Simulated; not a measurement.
Reaction (cleavage of the Ge–Si bond): `[GeH3][SiH]1CN1` + `CBS` → `CB[S][GeH3]` + `C1N[SiH2]1`

Isolated molecules relaxed with PBE0-D4/def2-TZVP; ΔE leaves out vibrations. CCSD(T)/CBS is the MP2 limit (def2-TZVPP, def2-QZVPP) plus CCSD(T) − MP2 in def2-TZVPP, frozen cores. DFT in def2-TZVPP. For Ge outer-core shells are correlated without core-valence functions, which leaves a few kJ/mol of doubt a bond. Scalar relativity is left out up to krypton. One conformer a species, not always the lowest.

```
             level  ΔE (kJ/mol)  difference from CCSD(T)/CBS
           PBE0-D4        -15.4                          4.9
           ωB97X-V        -21.1                         -0.8
           ωB97M-V        -22.1                         -1.8
               PBE        -11.2                          9.1
              PBE0        -15.1                          5.2
     HF/def2-TZVPP        -32.8                        -12.5
    MP2/def2-TZVPP        -26.6                         -6.3
     HF/def2-QZVPP        -33.1                        -12.8
    MP2/def2-QZVPP        -26.5                         -6.2
SCS-MP2/def2-QZVPP        -27.8                         -7.5
       CCSD(T)/CBS        -20.3                            0
```

Largest T1 diagnostic among the species: 0.013.

From PBE to PBE0 (25 % exact exchange), in def2-TZVPP and without D4, ΔE moves by −3.9 kJ/mol. In def2-TZVPP, CCSD(T) changes the Hartree–Fock value by +12.1 kJ/mol (the triples alone add +0.5 kJ/mol) and MP2 changes it by +6.1 kJ/mol.

CCSD(T)/CBS has its own doubt, a few kJ/mol and more with outer-core shells, so smaller differences from it don't rank the levels.

Wall times of runs on species here (8 to 11 atoms): PBE0-D4/def2-TZVPP single point (4 runs), 2.2 to 3.6 s each on 2 to 4 threads; B97M-V/def2-TZVPP single point (2 runs), 7 to 8 s each on 2 threads; PBE0-D4/def2-TZVP relaxation (4 runs), 15 to 56 s each on 2 to 4 threads; PBE0-D4/def2-TZVP vibrational analysis (2 runs), 62 to 72 s each on 2 threads. They ran on Arm Neoverse V1 or Intel Xeon Platinum 8488C (where recorded). Some hosts were shared with other jobs. The program was a development build.
